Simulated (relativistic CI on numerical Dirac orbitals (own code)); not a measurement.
**U5+: 6p photoemission**

Computed with this model: Dirac-Coulomb-Breit CI, separate exchange-only KLI orbitals for each configuration, model QED, valence Slater integrals scaled by 0.8, multiplet model of photoemission in the sudden approximation; configurations [Rn] 5f → [Xe] 4f14 5d10 5f 6s2 6p5; 300 K; Lorentzian 0.8 eV and Gaussian 0.5 eV FWHM. Energies are those of the free ion, without screening or charge transfer. The energies are binding energies and can lie tens of eV above those of solids. S is read from ⟨S²⟩ = S(S + 1).

free ion: ground-state S = 0.50, centroid 77.82 eV. Peaks (eV, height): 73.8 (100), 85.0 (49), 86.2 (38).

Strongest unbroadened transitions for free ion:

| Energy (eV) | Relative strength |
| --- | --- |
| 72.89 | 33.4 |
| 73.62 | 42.0 |
| 73.83 | 100.0 |
| 74.46 | 68.5 |
| 74.96 | 9.5 |
| 75.64 | 0.0 |
| 75.92 | 14.1 |
| 85.00 | 77.8 |
| 85.97 | 0.1 |
| 86.21 | 55.2 |
| 86.26 | 0.2 |
